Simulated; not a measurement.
Results of a calculation; reference values are marked as such.
Lr LXV, configuration [Kr] 4d3.

Code: a radial shooting solver on a logarithmic mesh with Libxc functionals. Model: scalar-relativistic Kohn-Sham, PBE, spin-unpolarised, spherical densities, point nucleus.

Energy parts (hartree):
| part | energy |
|---|---|
| total | -34097.9210 |
| kinetic | 43560.0617 |
| electron-nucleus | -83044.6800 |
| Hartree | 5807.5711 |
| exchange-correlation | -420.8737 |

Orbitals (lengths in bohr, moments of r in powers of bohr):
[
 {"orbital": "1s", "occ.": "2", "eigenvalue (hartree)": "-5814.981", "<r^2>": "0.0001855"},
 {"orbital": "2s", "occ.": "2", "eigenvalue (hartree)": "-1252.062", "<r^2>": "0.002727"},
 {"orbital": "2p", "occ.": "6", "eigenvalue (hartree)": "-1017.862", "<r^2>": "0.002634"},
 {"orbital": "3s", "occ.": "2", "eigenvalue (hartree)": "-427.3582", "<r^2>": "0.01720"},
 {"orbital": "3p", "occ.": "6", "eigenvalue (hartree)": "-363.3422", "<r^2>": "0.01933"},
 {"orbital": "3d", "occ.": "10", "eigenvalue (hartree)": "-319.5847", "<r^2>": "0.01611"},
 {"orbital": "4s", "occ.": "2", "eigenvalue (hartree)": "-200.7245", "<r^2>": "0.06823"},
 {"orbital": "4p", "occ.": "6", "eigenvalue (hartree)": "-177.4278", "<r^2>": "0.07840"},
 {"orbital": "4d", "occ.": "3", "eigenvalue (hartree)": "-160.0283", "<r^2>": "0.07810"}
]

The highest occupied level is 4d at -4354.6 eV. For comparison, the ionisation energy in NIST's Atomic Spectra Database is 4448 eV (theoretical). In exact Kohn-Sham theory the highest level is minus the ionisation energy, but local and semilocal functionals leave it too shallow, through self-interaction and a potential that decays too fast; potentials with the right tail come closer.

Beside tabulated values, note that spin-unpolarised runs miss the spin-polarisation part of the exchange energy of open shells, and scalar-relativistic runs lack spin-orbit coupling.

Time and hardware: the run behind this took 0.11 s (wall time) on one thread (processor not recorded).
